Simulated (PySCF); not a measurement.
An unknown gives this computed stick spectrum. The calculation used TDDFT B3LYP/def2-SVPD, vertical, gas phase, core orbitals frozen in the response in PySCF 2.14.0, density-fitted response routines. Geometries: PBE0-D3(BJ)/def2-SVP, one conformer each.

```
state  λ (nm)       f
   S1   161.8  0.0044
   S2   155.1  0.0011
   S3   148.8  0.0043
   S4   145.4   0.017
   S5   143.3  0.0055
   S6   140.4   0.016
   S7   139.5   0.022
   S8   138.4  0.0066
   S9   136.5   0.018
  S10   133.6   0.043
```

Triplets computed (Tamm–Dancoff): 7.57, 7.88, 8.25, 8.37 eV.

**Question.** Which structure fits? All have the formula C5H7F3O.
A. `CC[C@@H](O)C(F)=C(F)F`
B. `FC(O[C@@](C=C)(C)F)F`
C. `FC(F)[C@@H]1CO[C@@H](F)C1`

**Answer.** C. Its S1, at 7.66 eV, is the highest among the candidates; the nearest of the others has S1 at 7.03 eV. S1 is HOMO→LUMO (89%). Löwdin shares by element: HOMO oxygen 56%, carbon 14% or more, hydrogen 13% or more (atoms not listed hold the other 17%); LUMO carbon 25% or more, hydrogen 20% or more (atoms not listed hold the other 56%). At the same level the other candidates give, for their lowest levels:
- `CC[C@@H](O)C(F)=C(F)F`: 195 nm (f 0.004); 191 nm (f 0.009); 176 nm (f 0.140); 173 nm (f 0.001); 169 nm (f 0.013); T1 4.45 eV; HOMO -7.23, LUMO -0.02 eV
- `C=C[C@](C)(F)OC(F)F`: 176 nm (f 0.027); 168 nm (f 0.288); 162 nm (f 0.078); 155 nm (f 0.002); 149 nm (f 0.003); T1 4.42 eV; HOMO -8.21, LUMO -0.93 eV

Without π bonds the low states are Rydberg-like; a valence basis with one diffuse set may place them up to an eV too high.

Run times: 3 timed runs behind this (TDDFT B3LYP/def2-SVPD; inputs of 16 atoms) took 3.1 to 7.4 min of wall time each, on one thread of various Arm Neoverse processors. The hosts were shared with other jobs.
